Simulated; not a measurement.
The structure below was handed to an optimiser as a first guess. Pb3S3, start arrangement: pentagonal pyramid, atoms in the order Pb-S-Pb-S-Pb-S.

```xyz
6

Pb     2.1579     0.0000    -0.2241
S      0.6668     2.0523    -0.2241
Pb    -1.7458     1.2684    -0.2241
S     -1.7458    -1.2684    -0.2241
Pb     0.6668    -2.0523    -0.2241
S      0.0000     0.0000     1.1204
```
Charge 0, spin multiplicity 1.

Task: Does this structure survive relaxation with PBE0-D3(BJ)/def2-TZVP with def2 ECPs, restricted, and what comes out?

Result: After 16 energy evaluations the energy has fallen by 395.3 kJ/mol and the atoms rearrange to a network that is three-dimensional, 9 bonds (3 Pb with 3 neighbours, 1 S with 2 neighbours, 1 S with 3 neighbours, 1 S with 4 neighbours). Against the start: Newly counted as bonds: S2–S6 (2.54 → 2.11 Å). The end point (C1): minimum.

Final geometry:
Bonds (Å): Pb1–S2 2.668, Pb1–Pb5 3.074, Pb1–S6 2.763, S2–Pb3 2.713, S2–S6 2.106, Pb3–S4 2.455, Pb3–S6 2.938, S4–Pb5 2.577, Pb5–S6 2.933; angles (°): S2–Pb1–Pb5 85.8, S2–Pb1–S6 45.6, Pb5–Pb1–S6 60.1, Pb1–S2–Pb3 115.2, Pb1–S2–S6 69.6, Pb3–S2–S6 73.9, S2–Pb3–S4 98.6, S2–Pb3–S6 43.5, S4–Pb3–S6 94.4, Pb3–S4–Pb5 93.6, Pb1–Pb5–S4 101.7, Pb1–Pb5–S6 54.7, S4–Pb5–S6 92.0, Pb1–S6–S2 64.8, Pb1–S6–Pb3 105.6, Pb1–S6–Pb5 65.2, S2–S6–Pb3 62.5, S2–S6–Pb5 100.8, Pb3–S6–Pb5 77.4.

Another start of this set ends 175.6 kJ/mol lower at this level (three-dimensional, 8 bonds (1 Pb with 2 neighbours, 2 Pb with 3 neighbours, 1 S with 2 neighbours, 2 S with 3 neighbours); C2v). Spin–orbit coupling is left out, which matters for heavy atoms. The multiplicity was held at 1; other spin states were not compared, and one may lie lower. Bonds are judged by distance (1.2 times the sum of covalent radii, 1.32 for bridging hydrogen, 1.5 where pieces are held stiffly; atoms across a flat four-ring of two O, N, S or halogen bridges, and doubly bridged s-block atoms, are not joined).
